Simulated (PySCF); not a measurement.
Molecule: `FCOC[S][AlH3-]`, [C2H7AlFOS]-.

Geometry (Å), atoms numbered from 1 in this order:
```xyz
13

F     2.1150    1.5392    0.4373
C     1.5231    0.9821   -0.6907
O     1.6605   -0.3709   -0.6891
C     0.5770   -1.0766   -0.1072
S    -0.9185   -1.0259   -1.1181
Al   -2.0759   -0.1039    0.6356
H     2.0715    1.4004   -1.5443
H     0.4726    1.3091   -0.6813
H     0.3491   -0.6846    0.8964
H     0.9180   -2.1098   -0.0352
H    -3.5674    0.0324    0.1374
H    -1.8139   -1.1651    1.8097
H    -1.3154    1.2743    0.9315
```

Total charge -1.

Frames of a GFN2-xTB Langevin trajectory at 600 K; GIAO PBE0/pcSseg-1 shieldings in PySCF 2.14.0 with density-fitted response routines, gas phase, non-relativistic; equivalent atoms averaged within each frame.

Shifts are taken against calculated references (same method and geometry level): 19F (σref 170.95) vs CFCl3; 13C (σref 186.93), 1H (σref 31.72) against TMS; 17O (σref 336.08) against H2O; 33S (σref 503.73) against CS2; 27Al (σref 489.97) against AlH4-. The references are static minima.

How do the shifts (ppm) fluctuate along the trajectory?

Results:


| time (fs) | F1 | C2 | C4 | O3 | S5 | Al6 | H9/H10 | H7/H8 | H11/H12/H13 |
| --- | --- | --- | --- | --- | --- | --- | --- | --- | --- |
| 250 | -181.3 | 104.2 | 84.1 | 116.2 | -182 | 69.2 | 6.44 | 5.75 | 5.14 |
| 425 | -191.4 | 103.8 | 91.0 | 106.1 | -15 | 57.8 | 6.99 | 6.25 | 5.19 |
| 625 | -152.0 | 126.2 | 88.7 | 149.4 | -130 | 49.8 | 7.97 | 7.74 | 4.98 |
| 800 | -189.5 | 118.4 | 76.1 | 122.7 | -143 | 44.7 | 3.57 | 6.29 | 5.17 |
| 1000 | -166.2 | 113.6 | 82.4 | 137.1 | -38 | 39.8 | 5.63 | 6.87 | 5.43 |
| mean of frames | -176.1 | 113.3 | 84.5 | 126.3 | -102 | 52.3 | 6.12 | 6.58 | 5.18 |
| standard deviation | 16.7 | 9.6 | 5.8 | 17.1 | 72 | 11.6 | 1.66 | 0.76 | 0.16 |

5 frames give an uncertainty of the mean of about the standard deviation over 2.2 at best, since frames this close in time may not be independent; classical motion lacks zero-point vibration, and the reference would need the same averaging.

Run times: 5 timed runs behind this (PBE0/pcSseg-1 NMR shielding; inputs of 13 atoms) took 13 s of wall time each, on one thread of Arm Neoverse V1. The hosts were shared, so the times are rough.
